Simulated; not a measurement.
Reactions of `C=N[SiH2][GeH3]`.

Computed with an electronic-structure code on PBE0-D4/def2-TZVP structures; ΔE is electronic, products minus reactants. CCSD(T)/CBS is the MP2 limit (def2-TZVPP, def2-QZVPP) plus CCSD(T) − MP2 in def2-TZVPP, frozen cores. This one scheme is used for every species, atoms too. Functionals use def2-TZVPP. B3LYP here is the variant with VWN-RPA as its local correlation; programs differ in this. No spin–orbit coupling; open shells (•) take unrestricted orbitals. Spin–orbit coupling would lower the free atoms: a little for C, Si; clearly for Ge. Bonds to Ga, Ge are less sure, by a few kJ/mol each and by 10 to 20 or more in all where they break to atoms, as the def2 sets lack core-valence functions. Scalar relativity is left out up to krypton. Each species was taken in one conformer, which may not be the lowest. Close contacts that the SMILES don't draw, and that count in the energies: Cl···B 2.15 Å in `BC(F)Cl`; Ga···O 2.32 Å in `C[CH](O)[GaH2]`; O···Ga 2.40 Å in `C[CH]([GaH2])O[SiH2][GeH3]`.

```json
{"reaction": "`C=N[SiH2][GeH3]` + `C=CCS[SiH3]` → `C=C[SiH2][GeH3]` + `C=NCS[SiH3]`", "r2SCAN-D4 (kJ/mol)": "54", "CCSD/CBS(def2) (kJ/mol)": "57", "B3LYP-D4 (kJ/mol)": "56", "ωB97M-V (kJ/mol)": "55"}
{"reaction": "`C=N[SiH2][GeH3]` + NH₃ → `N[SiH2][GeH3]` + `C=N`", "r2SCAN-D4 (kJ/mol)": "-4", "CCSD/CBS(def2) (kJ/mol)": "-8", "B3LYP-D4 (kJ/mol)": "-3", "ωB97M-V (kJ/mol)": "-7"}
{"reaction": "`C=N[SiH2][GeH3]` + `BC(F)Cl` → `B[CH](F)[GeH3]` + `C=N[SiH2]Cl`", "r2SCAN-D4 (kJ/mol)": "-127", "CCSD/CBS(def2) (kJ/mol)": "-139", "B3LYP-D4 (kJ/mol)": "-130", "ωB97M-V (kJ/mol)": "-135"}
{"reaction": "`C=N[SiH2][GeH3]` + HCl → `C=N[SiH2]Cl` + GeH₄", "r2SCAN-D4 (kJ/mol)": "-98", "CCSD/CBS(def2) (kJ/mol)": "-97", "B3LYP-D4 (kJ/mol)": "-96", "ωB97M-V (kJ/mol)": "-101"}
{"reaction": "`C=N[SiH2][GeH3]` + `C[CH](O)[GaH2]` → `C[CH]([GaH2])O[SiH2][GeH3]` + `C=N`", "r2SCAN-D4 (kJ/mol)": "-45", "CCSD/CBS(def2) (kJ/mol)": "-55", "B3LYP-D4 (kJ/mol)": "-55", "ωB97M-V (kJ/mol)": "-52"}
{"reaction": "`C=N[SiH2][GeH3]` + BH₃ → `B[SiH2][GeH3]` + `C=N`", "r2SCAN-D4 (kJ/mol)": "32", "CCSD/CBS(def2) (kJ/mol)": "40", "B3LYP-D4 (kJ/mol)": "41", "ωB97M-V (kJ/mol)": "41"}
{"reaction": "`C=N[SiH2][GeH3]` → C• + Ge• + 7 H• + N• + Si•", "r2SCAN-D4 (kJ/mol)": "3527", "CCSD/CBS(def2) (kJ/mol)": "3488", "B3LYP-D4 (kJ/mol)": "3539", "ωB97M-V (kJ/mol)": "3530"}
{"reaction": "`C=N[SiH2][GeH3]` + `[SiH3][GeH2][GeH2][SiH2][GeH3]` → `[SiH3][GeH2][GeH2][SiH2][SiH2][GeH3]` + `C=[N][GeH3]`", "r2SCAN-D4 (kJ/mol)": "41", "CCSD/CBS(def2) (kJ/mol)": "42", "B3LYP-D4 (kJ/mol)": "41", "ωB97M-V (kJ/mol)": "43"}
{"reaction": "`C=N[SiH2][GeH3]` → `N=[C]([SiH3])[GeH3]`", "r2SCAN-D4 (kJ/mol)": "82", "CCSD/CBS(def2) (kJ/mol)": "80", "B3LYP-D4 (kJ/mol)": "81", "ωB97M-V (kJ/mol)": "79"}
{"reaction": "`C=N[SiH2][GeH3]` + `B1CN1` → `C=N[SiH2]N1BC1` + GeH₄", "r2SCAN-D4 (kJ/mol)": "-66", "CCSD/CBS(def2) (kJ/mol)": "-70", "B3LYP-D4 (kJ/mol)": "-69", "ωB97M-V (kJ/mol)": "-70"}
```

Give the CCSD(T)/CBS values in the same order. (An estimate is asked.)

Computed: 55, -6, -135, -96, -54, 38, 3537, 39, 77, -69 kJ/mol.

Largest T1 diagnostic: 0.014, for `C=N[SiH2]N1BC1`.

Wall-clock times of runs on species here (2 to 20 atoms): PBE0-D4/def2-TZVPP single point (22 runs), 0.2 to 7 s each on 2 to 6 threads, plus one NVIDIA H100 GPU for 3 of the runs; B3LYP-D4/def2-TZVPP single point (22 runs), 0.25 to 7.5 s each on 2 to 6 threads, plus one NVIDIA H100 GPU for 3 of the runs; wB97M-V/def2-TZVPP single point (22 runs), 0.8 to 17 s each on 2 to 6 threads, plus one NVIDIA H100 GPU for 3 of the runs; CCSD(T)/def2-QZVPP single point (6 runs), 0.95 s to 8.6 min each on 2 threads; PBE0-D4/def2-TZVP relaxation (22 runs), 0.65 s to 2.7 min each on 2 to 6 threads, plus one NVIDIA H100 GPU for 4 of the runs; PBE0-D4/def2-TZVP vibrational analysis (14 runs), 1.5 s to 3.5 min each on 2 to 4 threads, plus one NVIDIA H100 GPU for one of the runs. They ran on various AMD EPYC, Arm Neoverse and Intel Xeon processors (where recorded). Some hosts and some GPUs were shared with other jobs. The program was a development build.
